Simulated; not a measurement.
Values are calculated unless marked as measured or tabulated.
Coulomb parameter of the 5f shell of the uranium ion U+ in the model configuration [Rn] 5f2 6d1 7s2, as a second difference U = [E(n + 0.25) + E(n - 0.25) - 2 E(n)] / (0.25)^2 with all orbitals relaxed. "Bare": the charge of the atom changes with n. "Screened": the 6d shell takes up the change at fixed total charge, which measures U(5f,5f) + U(6d,6d) - 2 U(5f,6d). Code: a radial shooting solver on a logarithmic mesh with Libxc functionals. Model: scalar-relativistic Kohn-Sham, PBE, spin-unpolarised, spherical densities, point nucleus.

[
 {"case": "start", "configuration": "[Rn] 5f2 6d1 7s2", "E - E(n) (eV)": "0.000"},
 {"case": "bare +0.25", "configuration": "[Rn] 5f2.25 6d1 7s2", "E - E(n) (eV)": "-3.145"},
 {"case": "bare -0.25", "configuration": "[Rn] 5f1.75 6d1 7s2", "E - E(n) (eV)": "3.884"},
 {"case": "screened +0.25", "configuration": "[Rn] 5f2.25 6d0.75 7s2", "E - E(n) (eV)": "-0.986"},
 {"case": "screened -0.25", "configuration": "[Rn] 5f1.75 6d1.25 7s2", "E - E(n) (eV)": "1.134"}
]

U(bare) = 11.825 eV, U(screened by 6d) = 2.359 eV, against the Slater integral F0(5f,5f) = 18.008 eV with frozen orbitals.

Timing: 5 timed runs behind this took 0.22 to 0.23 s of wall time each (median 0.22 s), on one thread (processor not recorded).
